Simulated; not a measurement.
Species: O3+. Configuration: 1s1.75 2s2 2p1 3p0.25 (fractional occupations, a model configuration). All-electron calculation, Dirac Kohn-Sham, B86b exchange with PBE correlation, spin-unpolarised, spherical densities, point nucleus; open shells fill j = l - 1/2 first. Program: a radial shooting solver on a logarithmic mesh with Libxc functionals.

Normalised radial functions P(r) = r R(r) (large component), r in bohr:

| r | 2s1/2 | 3s1/2 | 3p1/2 |
|---|---|---|---|
| 0.009981 | 0.1125 | 0.0479 | 0.0010 |
| 0.01116 | 0.1246 | 0.0530 | 0.0012 |
| 0.01249 | 0.1378 | 0.0586 | 0.0015 |
| 0.01408 | 0.1534 | 0.0652 | 0.0019 |
| 0.01575 | 0.1692 | 0.0720 | 0.0023 |
| 0.01775 | 0.1875 | 0.0798 | 0.0029 |
| 0.01986 | 0.2061 | 0.0877 | 0.0036 |
| 0.02221 | 0.2260 | 0.0961 | 0.0045 |
| 0.02504 | 0.2488 | 0.1058 | 0.0056 |
| 0.02801 | 0.2714 | 0.1154 | 0.0069 |
| 0.03158 | 0.2969 | 0.1262 | 0.0086 |
| 0.03533 | 0.3217 | 0.1367 | 0.0106 |
| 0.03951 | 0.3471 | 0.1475 | 0.0131 |
| 0.04455 | 0.3746 | 0.1591 | 0.0163 |
| 0.04983 | 0.4001 | 0.1699 | 0.0199 |
| 0.05618 | 0.4264 | 0.1810 | 0.0247 |
| 0.06284 | 0.4493 | 0.1905 | 0.0301 |
| 0.07029 | 0.4696 | 0.1989 | 0.0365 |
| 0.07925 | 0.4872 | 0.2061 | 0.0448 |
| 0.08864 | 0.4983 | 0.2105 | 0.0540 |
| 0.09995 | 0.5029 | 0.2119 | 0.0658 |
| 0.1118 | 0.4987 | 0.2094 | 0.0786 |
| 0.125 | 0.4844 | 0.2025 | 0.0935 |
| 0.141 | 0.4560 | 0.1893 | 0.1119 |
| 0.1577 | 0.4154 | 0.1707 | 0.1314 |
| 0.1778 | 0.3553 | 0.1435 | 0.1549 |
| 0.1989 | 0.2823 | 0.1107 | 0.1792 |
| 0.2224 | 0.1925 | 0.0705 | 0.2055 |
| 0.2508 | 0.0780 | 0.0197 | 0.2353 |
| 0.2805 | -0.0447 | -0.0344 | 0.2639 |
| 0.3138 | -0.1804 | -0.0935 | 0.2923 |
| 0.3538 | -0.3359 | -0.1601 | 0.3209 |
| 0.3957 | -0.4852 | -0.2221 | 0.3440 |
| 0.4461 | -0.6427 | -0.2843 | 0.3627 |
| 0.499 | -0.7800 | -0.3340 | 0.3720 |
| 0.5582 | -0.8998 | -0.3704 | 0.3706 |
| 0.6293 | -0.9994 | -0.3886 | 0.3538 |
| 0.7039 | -1.0580 | -0.3809 | 0.3210 |
| 0.7936 | -1.0781 | -0.3417 | 0.2651 |
| 0.8877 | -1.0548 | -0.2740 | 0.1926 |
| 0.9929 | -0.9927 | -0.1769 | 0.1009 |
| 1.119 | -0.8893 | -0.0443 | -0.0157 |
| 1.252 | -0.7678 | 0.0988 | -0.1371 |
| 1.412 | -0.6236 | 0.2612 | -0.2729 |
| 1.579 | -0.4880 | 0.4081 | -0.3964 |
| 1.766 | -0.3621 | 0.5370 | -0.5070 |
| 1.991 | -0.2464 | 0.6405 | -0.6002 |
| 2.228 | -0.1608 | 0.6942 | -0.6545 |
| 2.511 | -0.0939 | 0.7003 | -0.6714 |
| 2.809 | -0.0524 | 0.6595 | -0.6473 |
| 3.142 | -0.0267 | 0.5814 | -0.5883 |
| 3.543 | -0.0116 | 0.4708 | -0.4957 |
| 3.963 | -0.0047 | 0.3586 | -0.3946 |
| 4.468 | -0.0016 | 0.2455 | -0.2851 |
| 4.997 | -0.0005 | 0.1575 | -0.1938 |
| 5.589 | -0.0001 | 0.0918 | -0.1205 |
| 6.302 | 0.0000 | 0.0458 | -0.0650 |
| 7.049 | 0.0000 | 0.0212 | -0.0327 |
| 7.948 | 0.0000 | 0.0081 | -0.0137 |
| 8.89 | 0.0000 | 0.0028 | -0.0053 |

2s1/2: eigenvalue -84.372 eV, 1 radial node at r = 0.270 bohr, <r> = 0.951 bohr, 90 % of the charge inside 1.47 bohr. 3s1/2 (empty): eigenvalue -26.376 eV, 2 radial nodes at r = 0.262, 1.16 bohr, <r> = 2.62 bohr, 90 % of the charge inside 3.83 bohr. 3p1/2: eigenvalue -22.862 eV, 1 radial node at r = 1.10 bohr, <r> = 2.72 bohr, 90 % of the charge inside 4.04 bohr.

The calculation behind this took 0.08 s on one thread (processor not recorded).
